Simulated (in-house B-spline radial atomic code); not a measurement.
## RPA and G0W0 on PBEsol: No II (No+)

Configuration [Rn] 5f14 7s1, highest spin, mean-field start PBEsol. Computed with a B-spline radial code for spherical atoms: all electrons, scalar-relativistic (spin-free one-electron X2C), finite nucleus, each spin shell either full or empty, empty states to l = 9 with an (l + 1/2)⁻⁴ tail; G0W0 by contour deformation at full frequency.

Without the two-electron picture change, the correlation of inner shells comes somewhat too large for so heavy an element.

RPA overbinds a lone outer s electron by self-correlation, and G0W0 tends to as well.

Command:
```bash
python run_gw.py task.json out
```
Settings (radii: box in bohr, nucleus in fm):
```
Z                        102
electrons                101
configuration            [Rn] 5f14 7s1
hamiltonian              x2c
method                   pbesol
lmax                     9
rms_radius               5.89892
spin_polarised           True
box_radius               23.78
intervals                69
ion_configuration        [Rn] 5f14
```

Run time, properties included: 39 s on 1 thread of Arm Neoverse N1 (shared host).

Energies (hartree):

```json
{"term": "mean-field total", "value": "-36591.17906"}
{"term": "Hartree-Fock functional on these orbitals", "value": "-36588.74325"}
{"term": "direct second order", "value": "-11.721"}
{"term": "second-order exchange", "value": "2.7961"}
{"term": "SOSEX correction", "value": "2.5713"}
```

Question: What is the RPA correlation energy, and what remains with SOSEX?

Answer: RPA gives -9.9133 hartree (-2.67 eV per electron); RPA + SOSEX gives -7.3419, and the second-order doubles -8.9245 hartree (no singles). SOSEX takes back 26 % of the RPA value.

Quasi-particle levels (eV):

| level | occupied | mean field | Σx - vxc | Σc | QP weight | G0W0 |
| --- | --- | --- | --- | --- | --- | --- |
| 7s up | yes | -10.095 | -1.86 | ? | ? | ? |
| 7s down | no | -9.134 | 4.50 | -2.21 | 0.873 | -6.841 |

G0W0 = mean field + (Σx - vxc) + Σc, with Σc (partial-wave tail included) taken at the quasi-particle energy. Only the outer levels were computed. Levels of low weight are left out.

Question: Where does G0W0 put 7s up?

Answer: At -13.249 eV, with Σc = -1.30 eV and a quasi-particle weight of 0.914. The tabulated removal energy is 12.93 ± 0.04 eV (NIST, tabulated theory); the calculation leaves out spin-orbit coupling, Breit and QED terms, and what these don't explain is the method's own error.

Question: What does it cost to remove one electron (to [Rn] 5f14) by differences of total energies, each species on its own start (correlation terms add to the Hartree-Fock functional)?

Answer: PBEsol 12.971 eV, Hartree-Fock functional 11.627 eV, + RPA 13.209 eV, + RPA + SOSEX 12.673 eV, + second order 14.273 eV. Tabulated: 12.93 ± 0.04 eV (NIST, tabulated theory); the calculation leaves out spin-orbit coupling, Breit and QED terms, and what these don't explain is the method's own error.
